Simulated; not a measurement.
The numbers below are computed, except where a source is named.
Correlation energies from several functionals, in hartree. Species: Yb [Xe] 4f14 6s2; K+ [Ar]; Ac+ [Rn] 7s2. Level of theory: non-relativistic Kohn-Sham, exchange-only PBE, spin-polarised, spherical densities, point nucleus (a radial shooting solver on a logarithmic mesh with Libxc functionals). Every spin shell is full or empty, so the densities are truly spherical. Functionals are evaluated on that one density, not self-consistently.

| functional | Yb | K+ | Ac+ |
|---|---|---|---|
| PW92 | -7.1069 | -1.4699 | -9.2502 |
| Chachiyo | -7.0250 | -1.4439 | -9.1531 |
| PBEsol | -4.6324 | -0.83849 | -6.1096 |
| PW91 | -4.4320 | -0.79079 | -5.8576 |
| AM05 | -6.6736 | -1.3368 | -8.7277 |
| OP (B88) | -3.6453 | -0.74808 | -4.6887 |
| TPSS | -4.1247 | -0.72727 | -5.4588 |
| revTPSS | -4.1649 | -0.74374 | -5.5061 |
| SCAN | -4.1951 | -0.70890 | -5.5083 |
| r2SCAN | -4.2137 | -0.71586 | -5.5288 |

Run times: 3 timed runs behind this took 0.11 to 0.27 s of wall time each, on one thread (processor not recorded).
